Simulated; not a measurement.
Values are calculated unless marked as measured or tabulated.
All-electron atom: Os III in [Kr] 4d10 4f14 5s1 5p6 5d6 5f1 (not the ground configuration). Code: a radial shooting solver on a logarithmic mesh with Libxc functionals. Model: scalar-relativistic Kohn-Sham, SCAN, spin-polarised, spherical densities, finite nucleus; open shells are filled with parallel spins first (spin-orbit coupling, left out, can overturn this in heavy ions); meta-GGA in the generalised Kohn-Sham scheme; Fermi nuclear charge, rms radius 5.4126 fm.

Unscreened Slater integrals over Kohn-Sham orbitals (hartree). They are taken over the spin-up orbitals.

integral       value
F0(5f,5f)    0.17358
F2(5f,5f)   0.089944
F4(5f,5f)   0.058382
F6(5f,5f)   0.042636
F0(5f,5d)    0.22489
F2(5f,5d)   0.046580
F4(5f,5d)   0.020196
G1(5f,5d)   0.028183
G3(5f,5d)   0.016605
G5(5f,5d)   0.011524
F0(5f,5p)    0.22693
F2(5f,5p)   0.029478
G2(5f,5p)  0.0072314
G4(5f,5p)  0.0048521
F0(5f,4f)    0.22905
F2(5f,4f)  0.0096902
F4(5f,4f)  0.0023929
F6(5f,4f)  0.0013194
G0(5f,4f)  0.0018728
G2(5f,4f)  0.0018797
G4(5f,4f)  0.0013562
G6(5f,4f)  0.0010233
F0(5d,5d)    0.57969
F2(5d,5d)    0.30404
F4(5d,5d)    0.20226
F0(5d,5p)    0.65622
F2(5d,5p)    0.32765
G1(5d,5p)    0.39384
G3(5d,5p)    0.24454
F0(5d,4f)    0.74441
F2(5d,4f)    0.17933
F4(5d,4f)   0.084887
G1(5d,4f)   0.063773
G3(5d,4f)   0.058360
G5(5d,4f)   0.046239
F0(5p,5p)    0.78124
F2(5p,5p)    0.42288
F0(5p,4f)    0.95695
F2(5p,4f)    0.30314
G2(5p,4f)    0.12460
G4(5p,4f)    0.10292
F0(4f,4f)     1.6538
F2(4f,4f)    0.81000
F4(4f,4f)    0.51330
F6(4f,4f)    0.37078

Derived for the open shells (J is the average intra-shell exchange parameter used in DFT+U). 5d: Racah B = F2/49 - 5 F4/441 = 0.003912 hartree, C = 35 F4/441 = 0.01605 hartree, C/B = 4.10, F4/F2 = 0.665, J = (F2 + F4)/14 = 0.03616 hartree. 5f: F4/F2 = 0.649, F6/F2 = 0.474, J = (286 F2 + 195 F4 + 250 F6)/6435 = 0.007423 hartree.

Time and hardware: the calculation behind this took 0.29 s of wall time on one thread (processor not recorded).
